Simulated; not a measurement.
Problem. Fm, configuration [Rn] 5f12 6d2 (not the ground configuration). All-electron calculation, scalar-relativistic Kohn-Sham, SCAN, spin-polarised, spherical densities, finite nucleus; open shells are filled with parallel spins first (spin-orbit coupling, left out, can overturn this in heavy ions); meta-GGA in the generalised Kohn-Sham scheme; Fermi nuclear charge, rms radius 5.89 fm (estimated from 0.836 A^(1/3) + 0.57 fm). Program: a radial shooting solver on a logarithmic mesh with Libxc functionals. Some entries of the table are withheld. Estimate them.

orbital,occ.,eigenvalue (eV),<r^2> (bohr^2)
1s down,1,-142704.8,0.0002050
1s up,1,-142704.8,0.0002050
2s up,1,-27615.31,0.003024
2s down,1,-27615.28,0.003024
2p up,3,-22192.93,0.002844
2p down,3,-22192.91,0.002844
3s up,1,-7169.992,0.01940
3s down,1,-7169.757,0.01940
3p up,3,-5688.554,0.02160
3p down,3,-5688.277,0.02160
3d up,5,-4561.603,0.01816
3d down,5,-4561.343,0.01816
4s up,1,-1920.177,0.08797
4s down,1,-1919.973,0.08798
4p up,3,-1436.705,0.1051
4p down,3,-1436.532,0.1051
4d up,5,-1005.274,0.1139
4d down,5,-1005.061,0.1138
4f up,7,-570.3637,0.1079
4f down,7,-570.0209,0.1078
5s up,1,-441.1749,0.3602
5s down,1,-440.0518,0.3596
5p up,3,-286.8834,0.4632
5p down,3,-285.4814,0.4629
5d up,5,(1),0.6238
5d down,5,(2),0.6246
6s up,1,-59.5236,1.786
6s down,1,-58.7303,1.778
6p up,3,-25.3715,(3)
6p down,3,-24.3148,(4)
5f up,7,-5.3379,1.601
5f down,5,-4.0157,1.601
6d up,2,-1.0229,22.06

Solution. 
(1) 5d up eigenvalue (eV): -138.9000
(2) 5d down eigenvalue (eV): -137.4312
(3) 6p up <r^2> (bohr^2): 3.005
(4) 6p down <r^2> (bohr^2): 2.969

Cost: the calculation behind this took 0.4 s of wall time on one thread (processor not recorded).
